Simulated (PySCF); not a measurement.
# How the electrostatic solvation energy scales with the dielectric constant

System: C2H8BF2N (SMILES CNC.FBF), singlet, geometry from GFN2-xTB. Level: PySCF with PBE0/6-31G. Sums are taken with unrounded values, so a last digit can differ.

IEF-PCM at a fixed geometry gives E(solvent) - E(gas) = -11.84 kcal/mol in acetonitrile (ε = 35.688). Other solvents: methanol (ε = 32.613), dichloromethane (ε = 8.93).

**Question.** Estimate the other solvents by scaling with f(ε) = (ε - 1)/(2ε + 1) (Onsager, for a dipole).

**Answer.** f = 0.4793 for acetonitrile; each estimate is -11.84 × f(ε)/0.4793.
| solvent | f(ε) | estimate (kcal/mol) | IEF-PCM run (kcal/mol) |
|---|---|---|---|
| methanol | 0.4774 | -11.79 | -11.79 |
| dichloromethane | 0.4205 | -10.38 | -10.35 |
The scaling leaves out higher multipoles, the cavity's shape and the solute's polarisation. Cavity and dispersion terms are in neither column.
